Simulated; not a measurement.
Species: CaCl2, charge 0, multiplicity 3. 
Structure (B3LYP-D3(BJ)/def2-TZVP minimum search):
```
Ca
Cl 1 2.6455
Cl 1 2.6455 2 60.89
```
Charge 0, spin multiplicity 3.

Parts of the frozen-core correlation energy in def2-SVPD (hartree). Frozen orbitals: 19; correlated occupied orbitals by spin: 9 and 7; virtual: 53 and 55.

| term | value |
|---|---|
| reference (HF) | -1595.45902 |
| MP2 opposite-spin | [?] |
| MP2 same-spin | -0.08269 |
| CCSD correlation | -0.32595 |
| (T) | -0.00914 |
| T1 diagnostic | 0.014 |
| largest doubles amplitude | [?] |
| <S^2> of the reference | [?] |

Problem. Some entries are withheld; supply them.

Solution. 
- MP2 opposite-spin, value: -0.21638
- largest doubles amplitude, value: 0.038
- <S^2> of the reference, value: 2.021
